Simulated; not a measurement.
Reactions of C3H7NOSi, SMILES `CO[SiH](C)C#N`.

Program: an electronic-structure code. Geometries: PBE0-D4/def2-TZVP. ΔE: electronic, gas phase. CBS: MP2 limit from def2 TZ/QZ plus the TZ coupled-cluster correction, frozen cores. This one scheme is used for every species. DFT in def2-TZVPP. Open shells (•) are unrestricted, without spin–orbit coupling. For Ge outer-core shells are correlated without core-valence functions, which leaves a few kJ/mol of doubt a bond. Scalar relativity is left out up to krypton. One conformer a species, not always the lowest.

| reaction | CCSD(T)/CBS(def2) (eV) |
| --- | --- |
| `CO[SiH](C)C#N` + GeH₄ → `C[SiH]([GeH3])C#N` + CH₃OH | ? |
| `CO[SiH](C)C#N` + H–F → `CO[SiH](C)F` + `C#N` | -1.09 |
| `CO[SiH](C)C#N` → `[CH3]`• + `CO[SiH]C#N`• | ? |
| `CO[SiH](C)C#N` + CH₃SH → `CSC#N` + `CO[SiH2]C` | 0.86 |
| `CO[SiH](C)C#N` + HCl → `CO[SiH](Cl)C#N` + CH₄ | -1.01 |
| `CO[SiH](C)C#N` + H₂ → `CO[SiH2]C` + `C#N` | 0.40 |
| `CO[SiH](C)C#N` → `C=CN([SiH3])C=O` | 1.45 |
| `CO[SiH](C)C#N` → `C=C1O[SiH2]C1N` | 1.78 |
| `CO[SiH](C)C#N` + benzene → `N#Cc1ccccc1` + `CO[SiH2]C` | 0.62 |
| `CO[SiH](C)C#N` + H–F → `CO[SiH](F)C#N` + CH₄ | ? |

Task: Fill in the missing values. (An estimate is asked.)

Result: the program gave: `CO[SiH](C)C#N` + GeH₄ → `C[SiH]([GeH3])C#N` + CH₃OH: +0.91 eV; `CO[SiH](C)C#N` → `[CH3]`• + `CO[SiH]C#N`•: +4.29 eV; `CO[SiH](C)C#N` + H–F → `CO[SiH](F)C#N` + CH₄: -1.47 eV.

Largest T1 diagnostic: 0.019, for `CO[SiH]C#N`•.

Wall times of runs on species here (2 to 13 atoms): PBE0-D4/def2-TZVPP single point (21 runs), 0.05 to 7 s each on 2 to 4 threads, plus one NVIDIA H100 GPU for one of the runs; PBE0-D4/def2-TZVP vibrational analysis (19 runs), 0.15 s to 5.5 min each on 2 to 4 threads, plus one NVIDIA H100 GPU for 2 of the runs. They ran on various AMD EPYC, Arm Neoverse and Intel Xeon processors (where recorded). Some hosts and some GPUs were shared, and the program was a development build.
